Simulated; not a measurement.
The gradient vanishes at this geometry of OH4.

```xyz
5

O      0.0000     0.0000     0.0000
H      1.2435     0.0000     0.0000
H      0.0000     1.2435     0.0000
H     -1.2435     0.0000     0.0000
H      0.0000    -1.2435     0.0000
```
Charge 0, spin multiplicity 1.

Question: A frequency calculation with PBE/def2-TZVP, restricted follows. What does it show?

Answer: Saddle of order 7, 2112i, 1465i, 1465i, 1326i cm⁻¹. Vibrational wavenumbers (cm⁻¹): 2112i, 1465i, 1465i, 1326i, 1165i, 428i, 428i, 480, 1944. The lowest imaginary mode moves mainly H2, H3, H4, H5. Stepping along it and relaxing lowers the energy by 32.9 kcal/mol: it ends as a complex of linear H2O + H + H, still a restricted singlet (closest contact O1···H2 1.6 Å), and the point group is then D2h (saddle of order 2, 1593i, 1555i cm⁻¹). Further pushes lead 138.3 kcal/mol lower still, to a minimum of the loosely bound pieces (complex of H2O + H2 (closest contact O···H 2.6 Å), O.[H][H]; Cs). At the end point: Distances between the pieces and their soft modes are only loosely converged.
